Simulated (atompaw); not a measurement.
**PBE PAW (atompaw) dataset for cobalt (Co), scalar-relativistic all-electron reference.**

Co (Z = 27), PAW, made with atompaw 4.2.0.5 (PBE, scalar-relativistic). Core [Ne], reference 3s2 3p6 3d7 4s1 4p0 (charge +1). Waves: 3s (bound): rc 1.10 bohr; 4s (bound): rc 1.35 bohr; 3p (bound): rc 1.25 bohr; 4p (bound, empty): rc 1.75 bohr; 3d (bound): rc 1.75 bohr; 3d channel at 2.6 Ry: rc 0.92 bohr. Local part: troulliermartins scheme with l = 3 at 0.5 Ry, radius 1.15 bohr. Core correction: smooth core density matched at 1.50 bohr. Augmentation charge: besselshape compensation charge, radius 1.30 bohr; PAW radius 1.75 bohr; waves and projectors: custom rrkj gramschmidtortho.

All-electron outer shells of the reference configuration (PBE, scalar-relativistic, ld1.x):

```tsv
shell	level (eV)	outermost node (bohr)	outermost maximum (bohr)
2p	-778.64	–	0.17
3s	-111.23	0.31	0.66
3p	-74.47	0.28	0.68
3d	-16.96	–	0.66
4s	-12.76	0.96	2.21
4p	-7.47	1.04	2.76
```

(1) Estimate the cutoffs (Ry, on a coarse ladder) from which the occupation-weighted sum of valence levels, in a spherical-Bessel basis at the reference potential, stays within 10 and 1 mRy of its value at 400 Ry.

(2) Does the potential have ghost states?

(3) Is the overlap operator S = 1 + Σ q|β⟩⟨β| positive definite (Bessel basis up to 400 Ry)?

(4) Which valence shell sets the plane-wave cutoff?

Results:

(1) 55 Ry and 100 Ry.

(2) No extra level below or beside the all-electron valence levels (s, p, d, f tested).

(3) Yes: its lowest eigenvalue is 0.11 (s channel).

(4) 3p: its level needs 70 Ry to come within 1 mRy, against 55 Ry for 4s.

Time and hardware: the atompaw run behind this needed 2.4 s of wall time on one thread (processor not recorded).
